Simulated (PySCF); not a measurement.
## Sg⁸¹⁺ (seaborgium, charge +81) across methods

[Ar] 3d7, high-spin 4F determinant. Computed with PySCF 2.14 in an uncontracted even-tempered set (16 s from 30 bohr⁻², ratio 2.5; 10 p from 38 bohr⁻², ratio 2.5; 7 d from 38 bohr⁻², ratio 2.5; 4 f from 150 bohr⁻², ratio 2.7; 3 g from 220 bohr⁻², ratio 2.7), with the non-relativistic Hamiltonian (point nucleus).

```
method   E (hartree)  mean ε 3p β (eV)  mean ε 3d α (eV)  mean ε 3d β (eV)  Σ⟨r²⟩ (bohr²)   ⟨S²⟩
   PBE     -28685.85          -11690.2          -11224.6          -11200.4         0.2984  3.750
   UHF  -28686.13523          -11792.5          -11336.7          -11303.5         0.2983  3.750
 B97-3     -28685.88          -11718.8          -11256.0          -11228.7         0.2983  3.750
 TPSSh     -28686.65          -11702.2          -11236.0          -11212.3         0.2984  3.750
  PBE0     -28686.28          -11716.4          -11253.2          -11226.7         0.2984  3.750
   LDA     -28673.07          -11687.7          -11222.9          -11195.9         0.2985  3.750
```

**Question.** Estimate the same row for r2SCAN.

**Answer.** E (hartree) = -28687.20; mean ε 3p β (eV) = -11700.6; mean ε 3d α (eV) = -11235.9; mean ε 3d β (eV) = -11210.9; Σ⟨r²⟩ (bohr²) = 0.2983; ⟨S²⟩ = 3.750.

A non-relativistic calculation at this Z misses sizeable relativistic shifts. Spin-orbit coupling is strong in this species (close to jj coupling), so the high-spin LS determinant is a model state, not a physical level.
